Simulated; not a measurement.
All-electron atom: Ir2+ in [Kr] 4d10 4f14 5s1 5p6 5d7 6s1 (not the ground configuration). All-electron calculation, scalar-relativistic Kohn-Sham, PBE, spin-unpolarised, spherical densities, finite nucleus; Fermi nuclear charge, rms radius 5.4032 fm. Program: a radial shooting solver on a logarithmic mesh with Libxc functionals.

Unscreened Slater integrals over Kohn-Sham orbitals (eV). Empty in this configuration: 6p.

integral,value
"F0(6s,6s)",9.9030
"F0(6s,5d)",11.565
"G2(6s,5d)",2.8299
"F0(6s,5p)",12.199
"G1(6s,5p)",0.97721
"F0(6s,4f)",12.980
"G3(6s,4f)",0.40066
"F0(6s,6p)",8.6597
"G1(6s,6p)",5.3582
"F0(5d,5d)",15.933
"F2(5d,5d)",8.2868
"F4(5d,5d)",5.4916
"F0(5d,5p)",18.176
"F2(5d,5p)",8.9812
"G1(5d,5p)",10.762
"G3(5d,5p)",6.6663
"F0(5d,4f)",20.601
"F2(5d,4f)",4.8470
"F4(5d,4f)",2.2685
"G1(5d,4f)",1.6353
"G3(5d,4f)",1.5225
"G5(5d,4f)",1.2134
"F0(5d,6p)",9.5673
"F2(5d,6p)",3.2277
"G1(5d,6p)",1.4882
"G3(5d,6p)",1.2130
"F0(5p,5p)",21.910
"F2(5p,5p)",11.826
"F0(5p,4f)",26.920
"F2(5p,4f)",8.4712
"G2(5p,4f)",3.3546
"G4(5p,4f)",2.8066
"F0(5p,6p)",9.9242
"F2(5p,6p)",2.3344
"G0(5p,6p)",0.41847
"G2(5p,6p)",0.56640
"F0(4f,4f)",46.822
"F2(4f,4f)",23.079
"F4(4f,4f)",14.657
"F6(4f,4f)",10.597
"F0(4f,6p)",10.399
"F2(4f,6p)",1.0903
"G2(4f,6p)",0.26062
"G4(4f,6p)",0.24102
"F0(6p,6p)",7.8639
"F2(6p,6p)",4.3012

Derived for the open shells (J is the average intra-shell exchange parameter used in DFT+U). 5d: Racah B = F2/49 - 5 F4/441 = 0.1069 eV, C = 35 F4/441 = 0.4358 eV, C/B = 4.08, F4/F2 = 0.663, J = (F2 + F4)/14 = 0.9842 eV.

Run time: the run behind this took 0.17 s on one thread (processor not recorded).
